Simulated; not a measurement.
Values are calculated unless marked as measured or tabulated.
All-electron atom: Th4+ in [Rn] (the NIST ground configuration). Code: a radial shooting solver on a logarithmic mesh with Libxc functionals. Model: scalar-relativistic Kohn-Sham, PW91, spin-polarised, spherical densities, point nucleus.

Radial electron density D(r) = 4 pi r^2 rho(r):

```
   r/bohr * D(r) (the largest magnitude, 175, reaches the edge; | marks zero)
 0.001799 |            *
 0.002095 |               *
 0.002419 |                 *
 0.002794 |                    *
 0.003253 |                       *
 0.003756 |                           *
 0.004338 |                              *
  0.00505 |                                 *
 0.005832 |                                    *
 0.006736 |                                      *
 0.007779 |                                       *
 0.009056 |                                       *
  0.01046 |                                       *
  0.01208 |                                      *
  0.01406 |                                    *
  0.01624 |                                   *
  0.01875 |                                   *
  0.02183 |                                    *
  0.02521 |                                        *
  0.02912 |                                            *
  0.03363 |                                                 *
  0.03915 |                                                     *
  0.04521 |                                                      *
  0.05222 |                                                    *
  0.06079 |                                               *
  0.07021 |                                           *
  0.08108 |                                           *
  0.09439 |                                              *
    0.109 |                                                  *
   0.1259 |                                                    *
   0.1454 |                                               *
   0.1693 |                                       *
   0.1955 |                                *
   0.2258 |                               *
   0.2628 |                                  *
   0.3035 |                                     *
   0.3505 |                                 *
   0.4081 |                         *
   0.4713 |                 *
   0.5443 |             *
   0.6286 |           *
   0.7317 |          *
   0.8451 |        *
    0.976 |      *
    1.136 |    *
    1.312 |   *
    1.515 |  *
    1.764 | *
    2.037 |*
    2.353 |*
    2.717 *
    3.163 *
    3.653 *
    4.219 *
    4.912 *
    5.673 *
```

D(r) has 4 maxima, at r = 0.00891, 0.0438, 0.122, 0.304 bohr, and minima at 0.0179, 0.0773, 0.217 bohr, inside which lie 1.85, 10.88, 30.17 electrons.

Time and hardware: the run behind this took 0.5 s on one thread (processor not recorded).
